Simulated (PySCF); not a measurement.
## A survey of 33S NMR shifts

[PySCF: shielding tensors at PBE0/pcSseg-1 (GIAO); coordinates at the GFN2-xTB level; single conformer; rapidly exchanging positions averaged; isolated molecule; non-relativistic]

Shieldings were converted by a linear fit to measured shifts: 33S: δ = 158.28 − 0.937σ (rms 33.3 ppm, 20 shifts vs sulfate, solution or neat liquid). Occasional misses reach two or three times the rms, and more in compound classes unlike the fitted ones.

Q: Give the 33S shifts of `CSc1nn(C)nc1C`, `CCc1n[nH]nc1SC`, `C[C@@H]1CC(OC(F)F)=C(Cl)S1`.

A: 
| compound | environment | δ (ppm) |
| --- | --- | --- |
| CSc1nn(C)nc1C | sulfide sulfur | -353 |
| CCc1n[nH]nc1SC | sulfide sulfur | -354 |
| C[C@@H]1CC(OC(F)F)=C(Cl)S1 | sulfide sulfur | -193 |

Q: Match the shifts 226, -19, -244, -347, -521, -613 ppm to `C=Cc1nc(SC)ccp1`, `CCn1ncc(SC)n1`, `O=[S@@]1O[C@@H](CF)[C@H](C(F)=C(F)F)O1`, `C[P@]1(=S)CC=C([SiH3])C1`, `C=CC[P@@]1(=S)C[C@@H]1[SiH3]`, `O=S(=O)(F)C(F)(F)F`.

A: 226: O=[S@@]1O[C@@H](CF)[C@H](C(F)=C(F)F)O1 (sulfur bonded to 3 O, in a 5-membered ring); -19: O=S(=O)(F)C(F)(F)F (sulfonyl sulfur); -244: C=Cc1nc(SC)ccp1 (sulfide sulfur); -347: CCn1ncc(SC)n1 (sulfide sulfur); -521: C[P@]1(=S)CC=C([SiH3])C1 (sulfur bonded to P); -613: C=CC[P@@]1(=S)C[C@@H]1[SiH3] (sulfur bonded to P).

Time and hardware: 9 timed runs behind this (PBE0/pcSseg-1 NMR shielding; inputs of 8 to 19 atoms) took 14 s to 1.8 min of wall time each (median 63 s), on one thread of various Arm Neoverse and Intel Xeon processors (where recorded). Some hosts were shared with other jobs.
